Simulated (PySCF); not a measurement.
# Checking a proposed structure

A compound C$_{6}$H$_{5}$N gives the data below (simulated from a calculation) and was assigned the structure `CC(C#N)=C1C=C1`.

¹³C{¹H} NMR (computed): δ 132.2 (C), 130.9 (CH), 124.4 (C), 105.4 (CH), 83.3 (C), 22.0 (CH3).

¹H NMR (500 MHz, computed): δ 6.34 (dq, J = 3.9, 2.2 Hz, 1H), 3.71 (dq, J = 3.9, 1.2 Hz, 1H), 2.30 (dd, J = 2.2, 1.2 Hz, 3H).

Level of theory: PBE0/pcSseg-1 with gauge-including orbitals, structure optimised with GFN2-xTB, B3LYP/pcJ-1 coupling constants (spin–dipole term only in couplings to heteroatoms), in PySCF 2.14 (fast rotation and ring inversion assumed for equivalent nuclei, non-relativistic, a single conformation, gas phase).

Referencing at the same level of theory: TMS for ¹H, ¹³C.

**Question.** Compare with the shifts computed for the proposed structure, pairing carbons in order of shift.

**Answer.** Structure with atom numbers: `[CH3:1][C:2]([C:3]#[N:4])=[C:5]1[CH:6]=[CH:7]1`. Hydrogens are named by the atom that carries them.

```csv
atom,computed for proposal,given list,difference
C7,145.9,132.2,+13.7
C6,143.9,130.9,+13.0
C5,131.8,124.4,+7.4
C3,124.7,105.4,+19.3
C2,66.1,83.3,-17.2
C1,20.2,22.0,-1.8
```

The rms difference is 13.4 ppm and the largest +19.3 ppm at C3 (nitrile carbon). The carbon types in order of shift don't match either: CH, CH, C, C, C, CH3 for the proposal against C, CH, C, CH, C, CH3 in the data. The proposal doesn't fit.

**Question.** Which isomer fits?

**Answer.** `C#C/C=C(\C)C#N`.

- Carbon types of the structure: 3 × C, 2 × CH, 1 × CH3, which accounts for all hydrogens.
- δC 132.2: fully substituted alkene carbon; as expected for a trigonal carbon in a double bond.
- δC 130.9: alkene CH; as expected for a trigonal carbon in a double bond.
- δC 124.4: nitrile carbon; C≡N carbons fall here, among the sp2 signals but without a proton.
- δC 83.3: alkyne carbon; the triple bond shields along its axis, which puts it between sp3 and sp2 carbons.

Other isomers checked: C/C=C/C#CC#N (rms 18.4 ppm).

The data come from this structure; uniqueness wasn't tested.

Multiplet labels drop couplings under 1 Hz and merge nearly equal ones. Shifts are as computed. Against solution values, carbons near 30 ppm lie about +3 ppm off and those near 130 ppm about +5 ppm. Of 1211 compounds with measured shifts, 218 miss one by over three times the rms of a fit or turn the order of signals round; such compounds aren't used in these exercises.

Wall times with 12 atoms in the input: PBE0/pcSseg-1 NMR shielding (3 runs), 11 to 52 s each; B3LYP/pcJ-1 indirect spin-spin coupling, 31 s. They ran on one thread of AMD EPYC or Intel Xeon at 2.5 GHz (where recorded). The times give a sense of scale, and aren't a controlled comparison. Some hosts were shared, so the times are rough.
